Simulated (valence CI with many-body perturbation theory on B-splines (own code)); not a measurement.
Results of a calculation; reference values are marked as such.
**Fl64+: magnetic and hyperfine properties of the levels**

Level of theory: valence CI with perturbative core correlation (CI+MBPT): four valence electrons over a frozen Dirac-Fock core [Kr] 4d10, radial functions for each j: 8 s, 8 p, 9 d, 9 f, 6 g, 3 h, 2 i, with the one-electron correlation potential Σ1 (screened to all orders), the two-electron term Σ2, the three-electron term Σ3, Breit, model QED; selected single and double excitations, second order for the rest, scaled by the run's own slope (own B-spline code, finite nucleus).

No measured spectrum was set against this ion. As an estimate, large intervals hold to a few tenths of a per cent, small ones and those within an open d or f shell to about a per cent. Only levels of the ground parity were solved; by the run's estimate the other parity begins above the list, which can be wrong where configurations are misplaced. The start configuration was taken from a lighter ion of the sequence.

A/g_I is the dipole constant over the nuclear g factor μ/I (μ in nuclear magnetons, uniformly magnetised nucleus), B/Q the quadrupole constant per barn. Both hold the static response of the core; the bare values leave it out. Large factors of s and p1/2 electrons are usually good to 5 to 10 %; those of open d and f shells near neutrality can be off by tens of per cent, and small factors of p3/2, d and f electrons come from cancelling terms and can be off by a factor of two or in sign, in half-filled shells by more. B is blank for J = 1/2, where it vanishes, and for nearly pure S terms. Energies count from the lowest level. Levels with J = 0 are left out.

Levels are named by their leading jj configuration (3d3/2^4 stands for four electrons in 3d with j = 3/2), which in mixed levels can hold well under half, so a name can repeat and another be missing. Letters in brackets count levels of one name in rising energy.

```tsv
Level	E (cm⁻¹)	g	A/g_I (MHz)	A/g_I bare	B/Q (MHz/b)	B/Q bare
(4f5/2^4) J=4	0	0.800	32000	31500	-27200	-24400
(4f5/2^4) J=2	60466	0.846	31000	31100	21800	19500
(4f5/2^3 4f7/2) J=5 [a]	350230	0.949	24400	24800	-18800	-17000
(4f5/2^3 4f7/2) J=4 [a]	383140	0.937	25800	26400	-23800	-21000
(4f5/2^3 4f7/2) J=1 [a]	400360	0.287	60700	57400	4930	4310
(4f5/2^3 4f7/2) J=6 [a]	407060	0.957	24400	25000	567	293
(4f5/2^3 4f7/2) J=7	412720	0.970	24000	24700	19000	16400
(4f5/2^3 4f7/2) J=3 [a]	416400	0.928	26400	27000	-24000	-21100
(4f5/2^3 4f7/2) J=8	416530	0.981	23600	24400	37900	32800
(4f5/2^3 4f7/2) J=2 [a]	421090	0.788	33400	32900	-10200	-8760
(4f5/2^3 4f7/2) J=3 [b]	429990	1.073	18100	19300	27000	23900
(4f5/2^3 4f7/2) J=2 [b]	446740	1.254	9500	12100	-11200	-10500
(4f5/2^3 4f7/2) J=5 [b]	468910	1.030	20700	21800	6490	5010
(4f5/2^3 4f7/2) J=4 [b]	505840	1.090	17600	19000	33200	29000
(4f5/2^3 4f7/2) J=1 [b]	537090	1.489	-5510	-2150	8730	7590
(4f5/2^3 4f7/2) J=6 [b]	567690	1.026	21200	22300	39400	34300
(4f5/2^3 4f7/2) J=4 [c]	570430	1.048	19900	21100	13400	11600
(4f5/2^3 4f7/2) J=3 [c]	606310	1.106	16500	18000	6950	5850
(4f5/2^3 4f7/2) J=5 [c]	607230	1.060	19800	21200	62700	55400
(4f5/2^3 4f7/2) J=2 [c]	608970	1.205	10600	12500	29100	25800
(4f5/2^2 4f7/2^2) J=6 [a]	731490	1.024	20200	21100	-10800	-9760
(4f5/2^2 4f7/2^2) J=7 [a]	764900	1.040	20000	21100	3860	3060
(4f5/2^2 4f7/2^2) J=8 [a]	776870	1.048	19800	21100	19000	16100
(4f5/2^2 4f7/2^2) J=4 [a]	785680	0.990	23000	23900	-23100	-20100
(4f5/2^2 4f7/2^2) J=5 [a]	785970	1.079	17400	18600	-9880	-9140
(4f5/2^2 4f7/2^2) J=2 [a]	796100	0.979	23200	23900	3680	3000
(4f5/2^2 4f7/2^2) J=3 [a]	800760	0.962	23900	24500	-17400	-15300
(4f5/2^2 4f7/2^2) J=1 [a]	813170	0.998	22700	23700	-3180	-2930
(4f5/2^2 4f7/2^2) J=9	814240	1.026	20800	21800	53200	46700
(4f5/2^2 4f7/2^2) J=2 [b]	815620	1.325	4090	6690	3980	3490
(4f5/2^2 4f7/2^2) J=8 [b]	821880	1.006	21700	22600	28400	25300
(4f5/2^2 4f7/2^2) J=4 [b]	827470	1.202	10800	12700	8020	6440
(4f5/2^2 4f7/2^2) J=6 [b]	838010	1.020	21100	22200	49.2	27.9
(4f5/2^2 4f7/2^2) J=5 [b]	840220	1.022	21500	22700	-6780	-5990
(4f5/2^2 4f7/2^2) J=4 [c]	841190	1.097	15800	16900	18800	16600
(4f5/2^2 4f7/2^2) J=2 [c]	841630	0.719	38000	37400	1870	2050
(4f5/2^2 4f7/2^2) J=7 [b]	850510	1.025	21300	22400	17500	15400
(4f5/2^2 4f7/2^2) J=3 [b]	850610	1.159	12700	14300	12800	11300
```

Time and hardware: the calculation behind this took 3.7 min on one thread of Intel Xeon at 2.3 GHz. The host was shared with other jobs, which can slow a run.
